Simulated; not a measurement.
U, 92 electrons, occupied as [Rn] 5f3 6d1 7s1.5 6f0.5 (fractional occupations, a model configuration). Calculated with a radial shooting solver on a logarithmic mesh with Libxc functionals: scalar-relativistic Kohn-Sham, SCAN, spin-unpolarised, spherical densities, finite nucleus; meta-GGA in the generalised Kohn-Sham scheme; Fermi nuclear charge, rms radius 5.8571 fm.

Radial electron density D(r) = 4 pi r^2 rho(r):

| r (bohr) | D(r) (e/bohr) |
|---|---|
| 0.000662 | 12.67 |
| 0.0009642 | 21.01 |
| 0.001416 | 34.20 |
| 0.002062 | 52.97 |
| 0.003027 | 78.13 |
| 0.004409 | 105.4 |
| 0.006421 | 127.0 |
| 0.009427 | 132.3 |
| 0.01373 | 121.3 |
| 0.02016 | 119.8 |
| 0.02936 | 153.3 |
| 0.0431 | 180.8 |
| 0.06277 | 151.5 |
| 0.09216 | 155.3 |
| 0.1342 | 166.7 |
| 0.1971 | 107.4 |
| 0.287 | 125.2 |
| 0.4214 | 74.37 |
| 0.6137 | 40.25 |
| 0.8939 | 27.02 |
| 1.312 | 12.53 |
| 1.911 | 6.391 |
| 2.806 | 2.029 |
| 4.087 | 0.7001 |
| 6 | 0.1384 |
| 8.739 | 0.007073 |
| 12.83 | 0.003058 |
| 18.69 | 0.01214 |
| 27.43 | 0.02456 |
| 39.96 | 0.008421 |

D(r) has 5 maxima, at r = 0.00856, 0.0424, 0.118, 0.292, 28.6 bohr, and minima at 0.0173, 0.0749, 0.208, 10.8 bohr, inside which lie 1.84, 10.85, 30.06, 91.50 electrons.

Timing: the calculation behind this needed 0.61 s of wall time on one thread (processor not recorded).
